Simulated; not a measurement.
Species: No6+. Configuration: [Hg] 5f(5/2: 6, 7/2: 5) 6p(1/2: 1, 3/2: 4) (not the ground configuration). Calculated with a radial shooting solver on a logarithmic mesh with Libxc functionals: Dirac Kohn-Sham, BLYP, spin-unpolarised, spherical densities, finite nucleus; Fermi nuclear charge, rms radius 5.9 fm (estimated from 0.836 A^(1/3) + 0.57 fm).

Spin-orbit splittings of the eigenvalues, e(l+1/2) - e(l-1/2), with zeta = 2 splitting/(2l+1) and mean radii in bohr:

shell  occ.  splitting (eV)  zeta (eV)  <r> j=l-1/2  <r> j=l+1/2
2p        6            6487       4325      0.03804      0.04974
3p        6               ?          ?       0.1168       0.1377
3d       10           290.1      116.0       0.1180       0.1240
4p        6           420.3      280.2       0.2665       0.3060
4d       10           73.73      29.49       0.2991       0.3103
4f       14           20.73      5.922       0.2920       0.2973
5p        6           111.3      74.19       0.5602       0.6417
5d       10           16.51      6.604       0.6955       0.7222
5f       11           2.775     0.7928       0.9251       0.9461
6p        5           21.06      14.04        1.252        1.454

Estimate the 3p splitting.

Answer. 1535 eV (zeta = 1023 eV).

Timing: the calculation behind this needed 0.21 s of wall time on one thread (processor not recorded).
